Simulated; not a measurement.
The numbers below are computed, except where a source is named.
Initial-state core-level shifts of neutral astatine when its valence configuration changes from [Hg] 6p5. Level of theory: Dirac Kohn-Sham, PBE, spin-unpolarised, spherical densities, point nucleus; open shells fill j = l - 1/2 first (a radial shooting solver on a logarithmic mesh with Libxc functionals). Shifts are changes of the shell-averaged eigenvalues in eV (positive: less bound).

| valence | 2s | 3s | 4d | 5p |
|---|---|---|---|---|
| [Xe] 4f14 5d10 6s1 6p6 | -1.942 | -1.951 | -1.945 | -1.892 |
| [Xe] 4f14 5d9.5 6s2 6p5.5 | -3.485 | -3.419 | -3.328 | -2.838 |
| [Xe] 4f13.5 5d10 6s2 6p5.5 | -12.106 | -13.312 | -10.721 | -4.743 |
| [Xe] 4f13 5d10 6s2 6p6 | -24.425 | -26.850 | -21.560 | -9.512 |
| [Xe] 4f14 5d9 6s2 6p6 | -6.996 | -6.859 | -6.669 | -5.659 |

Cost: 6 timed runs behind this took 0.16 s of wall time each, on one thread (processor not recorded).
